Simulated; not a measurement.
The numbers below are computed, except where a source is named.
Species: Cn. Configuration: [Rn] 5f14 6d10 7s2 (a chosen configuration; the ground configuration is not known). Level of theory: Dirac Kohn-Sham, LDA (Slater exchange, Perdew-Wang correlation), spin-unpolarised, spherical densities, point nucleus (a radial shooting solver on a logarithmic mesh with Libxc functionals).

X-ray form factor f0, the Fourier transform of the density (f0(0) = 112):

| sin(theta)/lambda (1/angstrom) | f0 (electrons) |
|---|---|
| 0.05 | 110.598 |
| 0.1 | 106.842 |
| 0.15 | 101.726 |
| 0.2 | 96.171 |
| 0.25 | 90.729 |
| 0.3 | 85.634 |
| 0.4 | 76.637 |
| 0.5 | 69.035 |
| 0.6 | 62.559 |
| 0.8 | 52.271 |
| 1 | 44.711 |
| 1.25 | 37.891 |
| 1.5 | 32.814 |
| 2 | 25.024 |

The run behind this needed 0.18 s (wall time) on one thread (processor not recorded).
